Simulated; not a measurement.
All-electron atom: Se I in [Ar] 3d10 4s2 4p4 (the NIST ground configuration). Method: scalar-relativistic Kohn-Sham, PBEsol, spin-polarised, spherical densities, point nucleus; open shells are filled with parallel spins first; computed with a radial shooting solver on a logarithmic mesh with Libxc functionals.

Unscreened Slater integrals over Kohn-Sham orbitals (cm^-1). They are taken over the spin-up orbitals.

\begin{tabular}{lr}
integral & value \\ \hline
F0(4p,4p) & 87579 \\
F2(4p,4p) & 44932 \\
F0(4p,4s) & 96990 \\
G1(4p,4s) & 62452 \\
F0(4p,3d) & 115760 \\
F2(4p,3d) & 21779 \\
G1(4p,3d) & 7354.2 \\
G3(4p,3d) & 6581.5 \\
F0(4s,4s) & 110380 \\
F0(4s,3d) & 141590 \\
G2(4s,3d) & 12198 \\
F0(3d,3d) & 319890 \\
F2(3d,3d) & 151560 \\
F4(3d,3d) & 95018 \\
\end{tabular}

Derived for the open shells (J is the average intra-shell exchange parameter used in DFT+U). 4p: J = F2/5 = 8986 cm^-1; in LS coupling 1D lies 6 F2/25 = 10780 cm^-1 above 3P.

Cost: the calculation behind this took 0.24 s of wall time on one thread (processor not recorded).
